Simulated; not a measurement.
Consider the ligand exchange at the Si–S bond: `C=CS[SiH2]C` + NH₃ → `C[SiH2]N` + `C=CS`.

Program: an electronic-structure code. Geometries: PBE0-D4/def2-TZVP. ΔE: electronic, gas phase. CCSD(T)/CBS adds triple-zeta CCSD(T) − MP2 to the extrapolated MP2 energy (def2 sets, frozen cores). This one scheme is used for every species. Functionals use def2-TZVPP. HSE06 is defined as in plane-wave codes. One conformer a species, not always the lowest.

CCSD(T)/CBS gives +3.8 kcal/mol.

(1) Another level gave +1.6 kcal/mol. Which?
A. BHLYP-D4/def2-TZVPP
B. HF/def2-TZVPP
C. BLYP/def2-TZVPP
D. HSE06-D4/def2-TZVPP

Largest T1 diagnostic among the species: 0.012.

Answers

(1) C. BLYP 1.6, BHLYP-D4 2.7, HF/def2-TZVPP 0.1, HSE06-D4 4.8 kcal/mol.

The D4 term adds +1.7 kcal/mol with B3LYP and +1.0 kcal/mol with PBE0; it sums over pairs of atoms, weighted by their polarisabilities, and B3LYP, whose exchange is more repulsive, gets the larger term. Leaving LDA and LC-ωPBE aside and taking each functional with its dispersion term where it has one, the values, not all of them listed here, spread over 4.1 kcal/mol, from CAM-B3LYP-D4 to revPBE-D4. LDA lies −0.9 kcal/mol from PBE without D4. In def2-TZVPP, CCSD(T) changes the Hartree–Fock value by +3.3 kcal/mol (the triples alone add +0.8 kcal/mol) and MP2 changes it by +4.2 kcal/mol.

B3LYP here is the variant with VWN-RPA as its local correlation; programs differ in this.

CCSD(T)/CBS has its own doubt, a few kJ/mol and more with outer-core shells, so smaller differences from it don't rank the levels.

Wall times of runs on species here (4 to 13 atoms): LC-wPBE/def2-TZVPP single point (2 runs), 0.7 to 0.75 s each; PBE-D4/def2-TZVPP single point (4 runs), 0.7 to 2.7 s each; B3LYP-D4/def2-TZVPP single point (4 runs), 0.83 to 6 s each; PBE0-D4/def2-TZVP vibrational analysis (4 runs), 7.5 s to 3.3 min each. They ran on 2 to 4 threads of various AMD EPYC, Arm Neoverse and Intel Xeon processors (where recorded). Some hosts were shared with other jobs. The program was a development build.
